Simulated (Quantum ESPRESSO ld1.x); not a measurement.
Po III, configuration [Xe] 4f14 5d8.5 6s2 6p3.5 (fractional occupations, a model configuration).

Calculated with ld1.x of Quantum ESPRESSO 7.5: Dirac Kohn-Sham, PBE, spin-unpolarised, spherical densities, point nucleus; open shells fill j = l - 1/2 first.

Energy parts (hartree):
total: -22245.18
kinetic: 26149.53
electron-nucleus: -56433.25
Hartree: 8444.58
exchange-correlation: -406.03

Orbitals (lengths in bohr, moments of r in powers of bohr; <r^-3> diverges for s and p1/2):
orbital  occ.  eigenvalue (hartree)  <r^-3>
1s1/2       2              -3422.92       -
2s1/2       2              -618.034       -
2p1/2       2              -594.000       -
2p3/2       4              -503.707   25470
3s1/2       2              -150.750       -
3p1/2       2              -139.903       -
3p3/2       4              -119.615    6077
3d3/2       4              -101.953    1070
3d5/2       6              -97.6698   863.6
4s1/2       2              -35.8390       -
4p1/2       2              -31.1046       -
4p3/2       4              -26.0703    1516
4d3/2       4              -18.3985   244.1
4d5/2       6              -17.4593   192.3
4f5/2       6              -7.48112   43.57
4f7/2       8              -7.26117   41.19
5s1/2       2              -7.28350       -
5p1/2       2              -5.60933       -
5p3/2       4              -4.59508   302.8
5d3/2       4              -2.21140   35.75
5d5/2     4.5              -2.07666   27.68
6s1/2       2              -1.35972       -
6p1/2       2              -0.95120       -
6p3/2     1.5              -0.81553   39.86

The highest occupied level is 6p3/2 at -22.192 eV. Summed over all electrons, <r^2> = 55.69 bohr^2, which gives a Langevin (diamagnetic) susceptibility term of -44.1 x 10^-6 cm^3/mol.

Run on one thread of a shared host, so times are rough (Intel(R) Xeon(R) Processor @ 2.60GHz): 0.76 s of CPU time, 0.78 s wall, 26 iterations on 2131 mesh points.
